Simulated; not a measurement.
Task: All-electron atom: Lr in [Rn] 5f14 7s2 7p1. Method: Dirac Kohn-Sham, PW91, spin-unpolarised, spherical densities, point nucleus; open shells fill j = l - 1/2 first; computed with a radial shooting solver on a logarithmic mesh with Libxc functionals.

Spin-orbit splittings of the eigenvalues, e(l+1/2) - e(l-1/2), with zeta = 2 splitting/(2l+1) and mean radii in bohr:

shell  occ.  splitting (eV)  zeta (eV)  <r> j=l-1/2  <r> j=l+1/2
2p        6            6848       4565      0.03730      0.04918
3p        6            1624       1083       0.1149       0.1361
3d       10           303.5      121.4       0.1165       0.1225
4p        6               ?          ?       0.2619       0.3018
4d       10           77.59      31.04       0.2947       0.3059
4f       14           21.93      6.266       0.2873       0.2926
5p        6           118.7      79.15       0.5498       0.6330
5d       10           17.31      6.926       0.6869       0.7148
5f       14           2.652     0.7578       0.9763        1.012
6p        6           18.51      12.34        1.301        1.587
6d        0          0.7569     0.3027        2.778        3.092
7p        1           1.022     0.6813        4.492        5.735

Estimate the 4p splitting.

Result: 446.8 eV (zeta = 297.9 eV).

The run behind this took 0.23 s (wall time) on one thread (processor not recorded).
